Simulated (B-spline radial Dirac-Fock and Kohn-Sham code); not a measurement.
**Scattering functions of Ac⁶⁷⁺**

System: Ac⁶⁷⁺ in the configuration [Ar] 3d4.

Input file task.json (cfg lists n, l and occupation; rrms is the nuclear radius in fm):

```json
{"items": [{
  "Z": 89,
  "q": 67,
  "cfg": [[1, 0, 2], [2, 0, 2], [2, 1, 6], [3, 0, 2], [3, 1, 6], [3, 2, 4]],
  "A": 227,
  "rrms": 5.6697,
  "do": ["scatter"],
  "s": [0.0, 0.06, 0.07, 0.09, 0.11, 0.14, 0.17, 0.22, 0.27, 0.34, 0.43, 0.54, 0.67, 0.85, 1.06, 1.33, 1.67, 2.09, 2.62, 3.29, 4.12, 5.17, 6.49],
  "pz": [0, 0.1, 0.14, 0.2, 0.28, 0.4, 0.57, 0.8, 1.1, 1.6, 2.3, 3.2, 4.6, 6.4, 9.1, 13.0, 18.0, 26.0, 37.0, 52.0, 73.0],
  "hv_scatter": [1000, 2000, 5000, 8047.8, 20000, 30000, 50000, 200000]
}]}
```

Launch: `python xray_run.py task.json out`

Calculated with an atomic code on a B-spline grid, using relativistic Hartree-Fock (Dirac-Fock) wave functions, averaged over the configuration. f₀ is the Fourier transform of the spherical electron density, S the Waller-Hartree incoherent function, and s = sin θ/λ. The electron scattering factor follows from the Mott-Bethe formula f_e = 0.023934 Å⁻¹·(Z − f₀)/s².

| s (Å⁻¹) | f₀ | S | f_e (Å) |
| --- | --- | --- | --- |
| 0 | 22.000 | 0.000 | – |
| 0.06 | 21.992 | 0.008 | 445.495 |
| 0.07 | 21.988 | 0.011 | 327.317 |
| 0.09 | 21.981 | 0.018 | 198.029 |
| 0.11 | 21.972 | 0.027 | 132.583 |
| 0.14 | 21.954 | 0.044 | 81.871 |
| 0.17 | 21.932 | 0.065 | 55.543 |
| 0.22 | 21.887 | 0.109 | 33.188 |
| 0.27 | 21.830 | 0.164 | 22.053 |
| 0.34 | 21.731 | 0.259 | 13.928 |
| 0.43 | 21.571 | 0.411 | 8.728 |
| 0.54 | 21.330 | 0.640 | 5.554 |
| 0.67 | 20.980 | 0.969 | 3.627 |
| 0.85 | 20.392 | 1.516 | 2.273 |
| 1.06 | 19.574 | 2.263 | 1.479 |
| 1.33 | 18.358 | 3.345 | 0.956 |
| 1.67 | 16.662 | 4.805 | 0.621 |
| 2.09 | 14.497 | 6.604 | 0.408 |
| 2.62 | 11.946 | 8.678 | 0.269 |
| 3.29 | 9.359 | 10.849 | 0.176 |
| 4.12 | 7.254 | 12.888 | 0.115 |
| 5.17 | 5.817 | 14.743 | 0.074 |
| 6.49 | 4.786 | 16.419 | 0.048 |

f₀ starts at the number of electrons, 22, and has fallen to half at s ≈ 2.87 Å⁻¹. The sum of ⟨r²⟩ over the electrons is 0.3190 bohr². For an ion f_e diverges as s goes to zero, because of the net charge.
